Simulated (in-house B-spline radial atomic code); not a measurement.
Response and correlation of Rn18+

Closed shell [Xe] 4f14. Computed with an all-electron radial atomic-structure program (B-spline basis): Dirac-Hartree-Fock, relativistic RPA (time-dependent Dirac-Hartree-Fock) for the response and second-order many-body perturbation theory for correlation, no-pair Dirac-Coulomb Hamiltonian, finite nucleus.

Command:
```bash
python run_mb.py task.json out
```
Settings (nuclear radius in fm, box in bohr, cutoff in hartree):
```
basis_form          2
Z                   86
core_configuration  [Xe] 4f14
rms_radius          5.6915
mass_number         222
speed_of_light      137.036
box_radius          4.268
lmax                7
intervals           58
virtual_cutoff      184900.0
```

Run time, properties included: 20 s on 1 thread of Intel(R) Xeon(R) 6975P-C, with other jobs on the host.

```
multipole (bohr³, bohr⁵, bohr⁷)  uncoupled  coupled RPA
                         dipole    0.48824      0.41246
                     quadrupole    0.19629      0.20626
                       octupole    0.23195            ?
```

Task: What is the coupled octupole polarisability?

Result: 0.26993 atomic units, +16 % against the uncoupled value.

Task: Which subshells carry the dipole polarisability?

Result: 5p3/2 70.7 %, 5p1/2 20.5 %, 4f7/2 4.4 %.

Task: What does the dipole shielding factor come to?

Result: The dipole shielding factor is 0.791, against the exact N/Z = 68/86 = 0.791 of the non-relativistic theorem.

Dipole polarisability at imaginary frequency:

```tsv
u (Eh)	α(iu) (bohr³)
0	0.4125
4.14	0.2382
12.4	0.08127
24.8	0.03517
41.4	0.01727
82.8	0.005811
166	0.001763
414	0.0003299
```

Task: What dispersion coefficients follow for two such ions (the dispersion part alone)?

Result: C6 = (3/π)∫α(iu)²du = 0.6764 hartree·bohr⁶ and C8 = 2.043 hartree·bohr⁸.

Lowest J = 1 odd-parity excitations:

```csv
energy (eV),oscillator strength,leading channel,weight
79.404,0.00304,5p3/2 → d3/2,0.906
96.881,2.14,5p3/2 → d5/2,0.812
128.77,3.32,5p1/2 → d3/2,0.949
171.95,0.858,5p3/2 → s1/2,0.998
211.34,0.226,5p1/2 → s1/2,0.996
223.21,0.00876,4f7/2 → d5/2,0.524
227.65,0.918,4f5/2 → d3/2,0.568
231.09,0.116,4f5/2 → d5/2,0.934
```

Second-order correlation energy by the highest angular momentum of the excited pair (hartree): s -0.03437, p -0.2716, d -0.8741, f -1.397, g -1.338, h -0.4711, i -0.2184, k -0.1087.

Task: What is the second-order correlation energy at the partial-wave limit?

Result: The listed waves sum to -4.7136 hartree; extrapolating the increments as (l + 1/2)⁻⁴ gives -4.9358 hartree, -1.98 eV per electron.
